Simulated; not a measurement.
Results of a calculation; reference values are marked as such.
The samarium ion Sm+, 61 electrons, occupied as [Kr] 4d10 4f6 5s1.75 5p6 6s1 5f0.25 (fractional occupations, a model configuration). Level of theory: scalar-relativistic Kohn-Sham, Wu-Cohen GGA, spin-unpolarised, spherical densities, finite nucleus; Fermi nuclear charge, rms radius 5.0819 fm (a radial shooting solver on a logarithmic mesh with Libxc functionals).

Local quantities along the radius. ELF = 1/(1 + alpha^2) is the electron localisation function; alpha = (tau - tau_W)/tau_unif compares the Pauli kinetic energy density with that of the uniform gas; -r V(r) is the screened charge that the Kohn-Sham potential presents (atomic units); 4 pi r^2 rho is in e/bohr. tau is taken from the large components.

r (bohr)	ELF	alpha	-r V(r)	4 pi r^2 rho
0.0008115	0.999	0.02386	61.76	2.552
0.001136	0.999	0.02411	61.65	4.465
0.001602	0.999	0.02529	61.48	7.782
0.002242	0.999	0.02776	61.26	13.08
0.003162	0.999	0.03246	60.93	21.55
0.004425	0.998	0.04086	60.49	33.52
0.006192	0.997	0.05682	59.88	49.01
0.008734	0.992	0.09120	59.02	66.16
0.01222	0.972	0.1712	57.90	79.00
0.01724	0.866	0.3926	56.38	81.98
0.02412	0.534	0.9346	54.46	75.60
0.03403	0.325	1.440	51.92	73.75
0.04762	0.530	0.9415	48.87	90.42
0.06663	0.742	0.5892	45.16	108.6
0.09399	0.577	0.8555	40.63	96.39
0.1315	0.340	1.394	35.58	81.12
0.1855	0.662	0.7149	30.09	94.80
0.2596	0.683	0.6805	24.55	74.91
0.3633	0.215	1.909	19.11	39.19
0.5124	0.659	0.7199	14.01	44.88
0.7171	0.640	0.7492	9.611	33.67
1.011	0.298	1.535	6.317	14.89
1.415	0.538	0.9259	4.252	9.215
1.981	0.521	0.9582	2.951	4.225
2.794	0.113	2.804	2.140	1.104
3.91	0.172	2.194	1.835	0.3868
5.515	0.069	3.683	1.530	0.1099
7.717	0.001	38.36	1.415	0.02818
10.89	0.002	24.99	1.512	0.02860
15.23	0.001	35.06	1.323	0.01201
21.32	0.000	127.7	1.218	0.001234

On this mesh the ELF has minima near r = 0.034, 0.13, 0.36, 1.0, 3.3 bohr, which separate the shells, and maxima near 0.067 (0.74), 0.22 (0.75), 0.61 (0.73), 1.7 (0.61), 4.7 (0.28).

Cost: the calculation behind this took 5.9 s of wall time on one thread (processor not recorded).
